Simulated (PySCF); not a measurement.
Simulated absorption spectrum

Compound: ZnMe2(SMe2)2, C₆H₁₈S₂Zn (singlet state).
Bonds: Zn1–C2, Zn1–C6, Zn1–S10, Zn1–S19, S10–C11, S10–C12, S19–C20, S19–C21. Hydrogens: H3, H4, H5 on C2; H7, H8, H9 on C6; H13, H14, H15 on C11; H16, H17, H18 on C12; H22, H23, H24 on C20; H25, H26, H27 on C21.

Computed with TDDFT CAM-B3LYP/def2-SVPD, vertical, gas phase, core orbitals frozen in the response (PySCF). Geometry: PBE0-D3(BJ)/def2-SVP; no solvent, vibrations or thermal averaging.

Broadening: Gaussians 0.5 eV wide at half height, area fixed by f = 4.319×10⁻⁹ ∫ε dν̃. The cross-section is σ = 3.8235×10⁻²¹ ε cm², given in Mb (10⁻¹⁸ cm²). The width is an assumption, not a result. The curve ends short of the highest state used, and states not computed would add to its high-energy end.

(E (eV), σ (Mb)): (4.95, 0.00), (5.00, 0.00), (5.05, 0.00), (5.10, 0.01), (5.15, 0.02), (5.20, 0.03), (5.25, 0.07), (5.30, 0.13), (5.35, 0.26), (5.40, 0.49), (5.45, 0.90), (5.50, 1.59), (5.55, 2.69), (5.60, 4.38), (5.65, 6.80), (5.70, 10.06), (5.75, 14.20), (5.80, 19.08), (5.85, 24.41), (5.90, 29.74), (5.96, 35.36), (6.01, 38.77), (6.06, 40.58), (6.11, 40.62), (6.16, 38.97), (6.21, 35.96), (6.26, 32.07), (6.31, 27.83), (6.36, 23.72), (6.41, 20.08), (6.46, 17.12), (6.51, 14.87), (6.56, 13.30), (6.61, 12.29), (6.66, 11.74), (6.71, 11.53)

Q: Locate the maxima and give the states behind the curve.

A: 204 nm (6.09 eV), ε about 11000, made up of S3 (58%), S4 (20%) and S5 (19%) (ε in L mol⁻¹ cm⁻¹; maxima over ε = 5, shares over 10%). The states used: S1 5.70 eV (f 0.0012); S2 5.71 eV (f 0.0001); S3 6.02 eV (f 0.121); S4 6.13 eV (f 0.041); S5 6.20 eV (f 0.042); S6 6.25 eV (f 0.0006); S7 6.41 eV (f 0.0056); S8 6.43 eV (f 0.0074); S9 6.59 eV (f 0.018); S10 6.66 eV (f 0.0091); S11 6.82 eV (f 0.0032); S12 6.82 eV (f 0.0013); S13 6.99 eV (f 0.042); S14 7.12 eV (f 0.0034); S15 7.31 eV (f 0.012).

Q: Coming from long wavelengths, where does ε first pass 100 L mol⁻¹ cm⁻¹?

A: At about 230 nm (5.38 eV), 0.32 eV below S1.

Q: On this curve, what absorbance would a 10⁻³ mol/L sample give at 222 nm over a 1 cm path?

A: 222 nm is 5.585 eV, where ε is about 990 L mol⁻¹ cm⁻¹, so A = ε c l ≈ 0.99 (Beer–Lambert, with the gas-phase spectrum and the assumed width).

Q: What would ε be at 6.09 eV, the highest of these maxima, with half the width (0.25 eV)?

A: About 17300 L mol⁻¹ cm⁻¹ against 10700, a factor of about 1.6; a lone state at its own centre would give exactly 2.

Cost: the TDDFT CAM-B3LYP/def2-SVPD run behind this (27 atoms in its input) took 3 min of wall time on 2 threads of Intel Xeon Platinum 8375C, with a peak memory of 3.1 GiB. The host was shared with other jobs.
